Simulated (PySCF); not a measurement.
Mapped SMILES: `[OH:1][CH2:2][c:3]1[cH:4][cH:5][cH:6][o:7]1` (H(Xn): hydrogen on atom n).

Geometry: PBE0-D3(BJ)/def2-TZVP; GIAO absolute shieldings from PySCF 2.14, gas phase, non-relativistic, averaged over equivalent atoms.

At wB97X-D/pcSseg-2 (336 basis functions, 110 s wall time on 1 thread of an Arm Neoverse N1, shared host):
```tsv
atoms	σ (ppm)
O7	30.4
O1	289.4
C3	18.0
C6	33.0
C5	65.4
C4	68.6
C2	123.7
H(C6)	24.05
H(C5)	25.00
H(C4)	25.13
H(C2)	27.12
H(O1)	30.68
```

Question: Estimate the result of repeating the calculation with B97-2/pcSseg-2.

Answer: 
```tsv
atoms	σ at B97-2/pcSseg-2	change
O7	31.5	+1.1
O1	285.2	-4.2
C3	21.8	+3.8
C6	36.7	+3.7
C5	68.5	+3.1
C4	71.5	+2.9
C2	122.8	-0.9
H(C6)	24.08	+0.03
H(C5)	25.08	+0.08
H(C4)	25.19	+0.06
H(C2)	27.07	-0.05
H(O1)	30.74	+0.06
```

The largest change is at O1 (alcohol oxygen). Cost: 336 basis functions, 88 s wall time on 1 thread of an Arm Neoverse N1, shared host. The order of the carbon signals is the same at both levels.
